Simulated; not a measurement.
Neutral flerovium, configuration [Rn] 5f14 6d10 7s2 7p2 (a chosen configuration; the ground configuration is not known). All-electron calculation, Dirac Kohn-Sham, HCTH/407, spin-unpolarised, spherical densities, point nucleus; open shells are shared between the two j in proportion to 2j + 1. Program: a radial shooting solver on a logarithmic mesh with Libxc functionals.

Normalised radial functions P(r) = r R(r) (large component), r in bohr:

r            7p1/2
0.0005208   0.0118
0.0007229   0.0145
0.001004    0.0178
0.001404    0.0223
0.001949    0.0280
0.002706    0.0352
0.003757    0.0446
0.005257    0.0563
0.007298    0.0694
0.01013     0.0817
0.01418     0.0879
0.01968     0.0783
0.02732     0.0417
0.03823    -0.0266
0.05307    -0.0983
0.07367    -0.1117
0.1023     -0.0120
0.1431      0.1370
0.1986      0.1196
0.2758     -0.1105
0.3859     -0.2102
0.5357      0.0762
0.7436      0.3357
1.041       0.1004
1.445      -0.4010
2.005      -0.6880
2.784      -0.6177
3.895      -0.3653
5.407      -0.1515
7.507      -0.0422
10.5       -0.0057
14.58      -0.0003

7p1/2: eigenvalue -6.819 eV, 5 radial nodes at r = 0.0340, 0.105, 0.239, 0.502, 1.11 bohr, <r> = 2.67 bohr, 90 % of the charge inside 4.02 bohr.

The calculation behind this took 0.37 s of wall time on one thread (processor not recorded).
